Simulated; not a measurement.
All-electron atom: Fr4+ in [Xe] 4f14 5d10 6s1 6p3 7s1 (not the ground configuration).

Method: Dirac Kohn-Sham, PBEsol, spin-unpolarised, spherical densities, finite nucleus; open shells fill j = l - 1/2 first; Fermi nuclear charge, rms radius 5.6951 fm; computed with a radial shooting solver on a logarithmic mesh with Libxc functionals.

Energy parts (hartree):
| part | energy |
|---|---|
| total | -24307.2064 |
| kinetic | 28934.5312 |
| electron-nucleus | -61894.2087 |
| Hartree | 9077.4519 |
| exchange-correlation | -424.9808 |

Orbitals (lengths in bohr, moments of r in powers of bohr):
| orbital | occ. | eigenvalue (hartree) | <r^4> | <r> |
|---|---|---|---|---|
| 1s1/2 | 2 | -3715.889 | 2.630e-07 | 0.01481 |
| 2s1/2 | 2 | -680.5742 | 0.00003668 | 0.06150 |
| 2p1/2 | 2 | -655.6056 | 0.00002127 | 0.05012 |
| 2p3/2 | 4 | -548.7655 | 0.00003695 | 0.05967 |
| 3s1/2 | 2 | -169.1289 | 0.001312 | 0.1599 |
| 3p1/2 | 2 | -157.6895 | 0.001123 | 0.1506 |
| 3p3/2 | 4 | -133.4495 | 0.001682 | 0.1679 |
| 3d3/2 | 4 | -114.7739 | 0.001082 | 0.1453 |
| 3d5/2 | 6 | -109.7201 | 0.001218 | 0.1505 |
| 4s1/2 | 2 | -42.18308 | 0.02760 | 0.3502 |
| 4p1/2 | 2 | -37.10365 | 0.02854 | 0.3496 |
| 4p3/2 | 4 | -30.96707 | 0.04160 | 0.3850 |
| 4d3/2 | 4 | -22.72103 | 0.04557 | 0.3850 |
| 4d5/2 | 6 | -21.57876 | 0.05076 | 0.3960 |
| 4f5/2 | 6 | -10.79503 | 0.06249 | 0.3943 |
| 4f7/2 | 8 | -10.51478 | 0.06601 | 0.4000 |
| 5s1/2 | 2 | -9.79235 | 0.5599 | 0.7500 |
| 5p1/2 | 2 | -7.92046 | 0.7025 | 0.7879 |
| 5p3/2 | 4 | -6.59709 | 1.043 | 0.8696 |
| 5d3/2 | 4 | -3.87897 | 2.035 | 1.006 |
| 5d5/2 | 6 | -3.69233 | 2.294 | 1.036 |
| 6s1/2 | 1 | -2.56345 | 13.25 | 1.661 |
| 6p1/2 | 2 | -2.03339 | 20.47 | 1.842 |
| 6p3/2 | 1 | -1.79964 | 29.68 | 2.026 |
| 6d3/2 | 0 | -1.13515 | 85.06 | 2.620 |
| 6d5/2 | 0 | -1.10816 | 92.98 | 2.681 |
| 7s1/2 | 1 | -1.04756 | 209.6 | 3.354 |
| 7p1/2 | 0 | -0.87697 | 323.9 | 3.733 |
| 7p3/2 | 0 | -0.81044 | 424.6 | 3.996 |

The highest occupied level is 7s1/2 at -28.506 eV. The configuration is held as typed, so some empty levels lie below it. The density falls to 0.001 e/bohr^3 at r = 4.34 bohr. The electron density at the nucleus is 4.081e+06 e/bohr^3. Summed over all electrons, <r^2> = 51.80 bohr^2, which gives a Langevin (diamagnetic) susceptibility term of -41 x 10^-6 cm^3/mol.

Time and hardware: the calculation behind this took 0.26 s (wall time) on one thread (processor not recorded).
